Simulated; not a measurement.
Results of a calculation; reference values are marked as such.
Rf, configuration [Rn] 5f14 6d2 7s2.

Code: a radial shooting solver on a logarithmic mesh with Libxc functionals. Model: scalar-relativistic Kohn-Sham, LDA (Slater exchange, Perdew-Wang correlation), spin-polarised, spherical densities, finite nucleus; open shells are filled with parallel spins first (spin-orbit coupling, left out, can overturn this in heavy ions); Fermi nuclear charge, rms radius 5.95 fm (estimated from 0.836 A^(1/3) + 0.57 fm).

Energy parts (eV):
| part | energy |
|---|---|
| total | -1046078.74 |
| kinetic | 1307787.45 |
| electron-nucleus | -2720055.35 |
| Hartree | 381825.29 |
| exchange-correlation | -15636.13 |

Orbitals (lengths in bohr, moments of r in powers of bohr; r(90%) holds 90 % of the orbital's charge):
orbital  occ.  eigenvalue (eV)  r(90%)
1s up       1        -157532.4  0.0212
1s down     1        -157532.4  0.0212
2s up       1        -30957.74  0.0742
2s down     1        -30957.71  0.0742
2p up       3        -24407.04  0.0752
2p down     3        -24407.02  0.0752
3s up       1        -8112.098   0.180
3s down     1        -8112.092   0.180
3p up       3        -6341.937   0.194
3p down     3        -6341.931   0.194
3d up       5        -5089.418   0.184
3d down     5        -5089.404   0.184
4s up       1        -2209.564   0.374
4s down     1        -2209.547   0.374
4p up       3        -1634.493   0.415
4p down     3        -1634.476   0.415
4d up       5        -1157.451   0.438
4d down     5        -1157.431   0.438
4f up       7        -687.3056   0.436
4f down     7        -687.2879   0.436
5s up       1        -523.7108   0.739
5s down     1        -523.6746   0.739
5p up       3        -336.2023   0.851
5p down     3        -336.1706   0.851
5d up       5        -169.2755   0.997
5d down     5        -169.2381   0.997
5f up       7         -17.5269    1.49
5f down     7         -17.3589    1.48
6s up       1         -77.4084    1.62
6s down     1         -77.1243    1.62
6p up       3         -33.7849    2.12
6p down     3         -33.2107    2.11
6d up       2          -2.6473    4.49
6d down     0          -1.8228    4.81
7s up       1          -6.3204    4.76
7s down     1          -5.5158    4.92

The highest occupied level is 6d up at -2.647 eV. Summed over all electrons, <r^2> = 87.34 bohr^2, which gives a Langevin (diamagnetic) susceptibility term of -69.2 x 10^-6 cm^3/mol.

Run time: the run behind this took 2.4 s on one thread (processor not recorded).
